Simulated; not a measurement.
`CC1=CCCCC1`, relaxed with RKS PBE-D4/def2-SVP from a rough embedded geometry. The force threshold is 0.03 eV/Å; the program also tests the step.

Total charge 0; spin multiplicity 1.

Start:

```xyz
19

C    -1.455   -1.685   -1.082
C    -0.773   -0.547   -0.382
C    -0.716    0.689   -0.866
C     0.007    1.735   -0.080
C     1.391    1.215    0.336
C     1.331   -0.210    0.913
C    -0.097   -0.778    0.938
H    -0.995   -1.870   -2.052
H    -1.396   -2.598   -0.495
H    -2.506   -1.454   -1.254
H    -1.163    0.957   -1.811
H    -0.566    1.971    0.824
H     0.116    2.656   -0.654
H     2.036    1.222   -0.545
H     1.826    1.902    1.063
H     1.734   -0.227    1.927
H     1.950   -0.874    0.306
H    -0.664   -0.267    1.724
H    -0.062   -1.839    1.188
```

| step | energy (eV) | largest force (eV/Å) | largest move (Å) |
| --- | --- | --- | --- |
| 1 | -7439.1503 | 1.189 | 0.000 |
| 2 | -7439.2674 | 0.266 | 0.045 |
| 3 | -7439.2788 | 0.041 | 0.028 |
| 4 | -7439.2794 | 0.021 | 0.015 |
| 5 | -7439.2808 | 0.052 | 0.048 |
| 6 (rejected) | -7439.2780 | 0.486 | 0.195 |
| 7 | -7439.2840 | 0.253 | 0.098 |
| 8 | -7439.2934 | 0.255 | 0.100 |
| 9 | -7439.2955 | 0.650 | 0.148 |
| 10 | -7439.3417 | 0.203 | 0.200 |
| 11 | -7439.3576 | 0.337 | 0.200 |
| 12 | -7439.3794 | 0.189 | 0.190 |
| 13 | -7439.3808 | 0.084 | 0.030 |
| 14 | -7439.3812 | 0.021 | 0.017 |

End:

```xyz
19

C    -1.498   -1.684   -1.079
C    -0.778   -0.563   -0.389
C    -0.793    0.723   -0.809
C    -0.032    1.762   -0.027
C     1.387    1.262    0.325
C     1.401   -0.193    0.865
C     0.004   -0.857    0.874
H    -0.791   -2.486   -1.391
H    -2.232   -2.171   -0.399
H    -2.043   -1.336   -1.978
H    -1.357    1.015   -1.711
H    -0.578    1.989    0.920
H     0.026    2.723   -0.577
H     2.006    1.318   -0.594
H     1.854    1.955    1.054
H     1.823   -0.227    1.891
H     2.074   -0.813    0.238
H    -0.575   -0.467    1.745
H     0.101   -1.950    1.042
```

Hardware: 2 threads of an AMD EPYC 7R13 on a shared host. Wall time 41 s, peak host memory 0.25 GiB.
